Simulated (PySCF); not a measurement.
Geometry:
| atom | x (Å) | y (Å) | z (Å) |
| --- | --- | --- | --- |
| Re1 | 0.130 | 0.312 | -0.339 |
| C2 | 0.837 | -0.924 | 1.496 |
| C3 | -0.587 | -0.999 | 1.444 |
| C4 | -1.122 | 0.304 | 1.621 |
| C5 | -0.019 | 1.211 | 1.760 |
| C6 | 1.183 | 0.452 | 1.683 |
| H7 | 1.531 | -1.760 | 1.434 |
| H8 | -1.169 | -1.912 | 1.318 |
| H9 | -2.178 | 0.566 | 1.655 |
| H10 | -0.089 | 2.283 | 1.932 |
| H11 | 2.193 | 0.848 | 1.779 |
| C12 | 1.701 | 0.598 | -1.380 |
| O13 | 2.689 | 0.773 | -1.958 |
| C14 | -0.727 | 1.738 | -1.272 |
| O15 | -1.264 | 2.632 | -1.774 |
| P16 | -0.620 | -1.182 | -1.961 |
| H17 | -0.098 | -2.508 | -1.990 |
| H18 | -0.456 | -0.896 | -3.345 |
| H19 | -1.998 | -1.544 | -2.017 |

Geometry: PBE0-D3(BJ)/def2-SVP; GIAO shifts from PySCF 2.14, gas phase, scalar relativity only through the core potential, averaged over equivalent atoms.

At wB97X-D/pcSseg-1 (def2-TZVP on Re) (257 basis functions, 77 s wall time on 1 thread of an Arm Neoverse V2, shared host):
| atoms | δ (ppm) |
| --- | --- |
| C12/C14 | 230.8 |
| C2/C3/C4/C5/C6 | 85.9 |
| H7/H8/H9/H10/H11 | 4.74 |
| H17/H18/H19 | 4.61 |
| O13/O15 | 396.6 |
| P16 | -123.3 |

References, each an isolated molecule treated in the same way: 13C (σ = 184.54 ppm), 1H (σ = 31.38 ppm) vs TMS; 17O (σ = 333.19 ppm) against H2O; 31P (σ = 307.18 ppm) against H3PO4.

Task: Estimate the result of repeating the calculation with PBE0/pcSseg-1 (def2-TZVP on Re).

Result: 
```tsv
atoms	δ at PBE0/pcSseg-1 (def2-TZVP on Re)	change
C12/C14	227.8	-3.0
C2/C3/C4/C5/C6	85.6	-0.3
H7/H8/H9/H10/H11	4.75	+0.01
H17/H18/H19	4.84	+0.23
O13/O15	395.9	-0.7
P16	-124.5	-1.2
```

Chemical shifts δ = σref − σ; TMS for 13C (σ = 184.41 ppm) and 1H (σ = 31.27 ppm); 17O (σ = 334.56 ppm) against H2O; H3PO4 for 31P (σ = 310.13 ppm), all at this level.

The largest change is at C12/C14 (carbon bonded to O, Re). Cost: 257 basis functions, 73 s wall time on 1 thread of an Arm Neoverse V2, shared host.

Re is described by an effective core potential, so it has no shielding of its own here; spin–orbit effects on the atoms bonded to it, which can be large, are absent, and the values of these neighbours are rough. The averaged C atoms aren't alike in the static structure (σ from 89 to 107 ppm); the average presumes fast exchange among these sites. Unscaled 17O shifts of doubly bonded oxygen tend to come out too high, by tens of ppm or more. Experimental scales use liquid or dissolved standards, which lie at an offset from isolated H2O (liquid H2O: subtract about 36 ppm) and H3PO4.
